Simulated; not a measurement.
Someone meant to run PBE/6-31G on C₃H₅O₃, charge +1, singlet, geometry from GFN2-xTB.

Here is a job for the program.
Input:
```yaml
crystal:
  periodic: [false, false, false]
  atoms:
    - {symbol: O, position_ang: [1.95748784, -0.27218951, 0.25694050]}
    - {symbol: C, position_ang: [0.71157370, -0.09779135, 0.09291878]}
    - {symbol: O, position_ang: [-0.11883146, -1.01392262, 0.41561781]}
    - {symbol: C, position_ang: [-1.45568286, -0.56035097, 0.12812415]}
    - {symbol: C, position_ang: [-1.22471823, 0.85306571, -0.44647811]}
    - {symbol: O, position_ang: [0.21108993, 0.98360706, -0.39619007]}
    - {symbol: H, position_ang: [2.54572447, 0.46266413, -0.00759398]}
    - {symbol: H, position_ang: [-2.02566280, -0.57340310, 1.06081133]}
    - {symbol: H, position_ang: [-1.90571494, -1.26033741, -0.58070798]}
    - {symbol: H, position_ang: [-1.53967103, 0.96714092, -1.48661242]}
    - {symbol: H, position_ang: [-1.65968183, 1.65443568, 0.15576821]}
basis:
  gaussian:
    orbitals: 6-31G
hamiltonian:
  xc: pe
total_charge: 1
```

What the program printed (banner, timings and long lists left out):

```
Error: YAML parse error: error: line 19 column 7: hamiltonian.xc: unknown variant `pe`, expected one of `lda`, `lda-pw`, `pw92`, `pbe`, `pbesol`, `rpbe`, `revpbe`, `blyp`, `pbe0`, `revpbe0`, `b3lyp`, `b3lyp5`, `hse06`, `wpbeh`, `hiss`, `lc_wpbe`, `cam_b3lyp`, `hf`, `r2scan`, `r2scanh`, `r2scan0`, `r2scan50`
  --> <input>:19:7
   |
17 |     orbitals: 6-31G
18 | hamiltonian:
19 |   xc: pe
   |       ^ hamiltonian.xc: unknown variant `pe`, expected one of `lda`, `lda-pw`, `pw92`, `pbe`, `pbesol`, `rpbe`, `revpbe`, `blyp`, `pbe0`, `revpbe0`, `b3lyp`, `b3lyp5`, `hse06`, `wpbeh`, `hiss`, `lc_wpbe`, `cam_b3lyp`, `hf`, `r2scan`, `r2scanh`, `r2scan0`, `r2scan50`
20 | total_charge: 1
   |
```

Question: Find the mistake and give the fix.

Answer: The functional is misspelt as pe. The program stops before any SCF cycle: `Error: YAML parse error: error: line 19 column 7: hamiltonian.xc: unknown variant 'pe', expected one of 'lda', 'lda-pw', 'pw92', 'pbe', 'pbesol', 'rpbe', 'revpbe', 'blyp', 'pbe0', 'revpbe0', 'b3lyp', 'b3lyp5', 'hse06', 'wpbeh', 'hiss', 'lc_wpbe', 'cam_b3lyp', `. Mend: type pbe.
Input:
```diff
 hamiltonian:
-  xc: pe
+  xc: pbe
 total_charge: 1
```
The mended run converges to -342.20480 Eh.
